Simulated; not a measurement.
Reaction (redistribution): `C[CH2][Al]([OH])[OH]` + `[F][GaH][GaH2]` → `C[CH2][Al]([OH])[F]` + `[OH][GaH][GaH2]`

Gas-phase electronic energies from the program, PBE0-D4/def2-TZVP geometries. CCSD(T)/CBS adds triple-zeta CCSD(T) − MP2 to the extrapolated MP2 energy (def2 sets, frozen cores). DFT in def2-TZVPP. HSE06 is defined as in plane-wave codes. For Ga outer-core shells are correlated without core-valence functions, which leaves a few kJ/mol of doubt a bond. Scalar relativity is left out up to krypton. Each species was taken in one conformer, which may not be the lowest.

```tsv
level	ΔE (kJ/mol)
CAM-B3LYP-D4	-19.6
BLYP	-19.3
HSE06	-20.4
CCSD(T)/def2-SVP	-25.1
MP2/def2-QZVPP	-26.8
SCS-MP2/def2-QZVPP	-24.7
HF/CBS(def2)	-15.9
CCSD/CBS(def2)	-25.3
```

(1) What does CCSD(T)/CBS give? (An estimate is asked.)

(2) What do rigid-rotor, harmonic-oscillator terms from PBE0-D4/def2-TZVP frequencies (298.15 K, 1 bar) make of the CCSD(T)/CBS value? (An estimate is asked.)

Largest T1 diagnostic among the species: 0.015.

## Answers

(1) The program gave: -26.1 kJ/mol. The listed levels differ from it by 6.5, 6.8, 5.7, 1.0, -0.7, 1.4, 10.2, 0.8 kJ/mol.

(2) The calculation gave: ΔZPE = +1.4 kJ/mol, ΔH = -25.2 kJ/mol, ΔS = -4 J/(mol·K), ΔG = -23.9 kJ/mol. Modes under 50 cm⁻¹ make the entropy rough.

In def2-TZVPP, CCSD(T) changes the Hartree–Fock value by −8.3 kJ/mol (the triples alone add −0.8 kJ/mol) and MP2 changes it by −9.7 kJ/mol. Leaving LDA and LC-ωPBE aside and taking each functional with its dispersion term where it has one, the values, not all of them listed here, spread over 3.5 kJ/mol, from PBE-QIDH to BHLYP-D4.

CCSD(T)/CBS has its own doubt, a few kJ/mol and more with outer-core shells, so smaller differences from it don't rank the levels.

Wall times of runs on species here (6 to 12 atoms): PBE0-D4/def2-TZVPP single point (4 runs), 2 to 3.1 s each; LC-wPBE/def2-TZVPP single point (3 runs), 1.9 to 2.9 s each; B3LYP-D4/def2-TZVPP single point (4 runs), 2.8 to 4.8 s each; CCSD(T)/def2-SVP single point (4 runs), 3.7 to 6 s each; PBE0-D4/def2-TZVP relaxation (4 runs), 19 to 63 s each; PBE0-D4/def2-TZVP vibrational analysis (4 runs), 65 s to 2.7 min each. They ran on 2 to 4 threads of various Arm Neoverse and Intel Xeon processors. The hosts were shared, so the times are rough. The program was a development build.
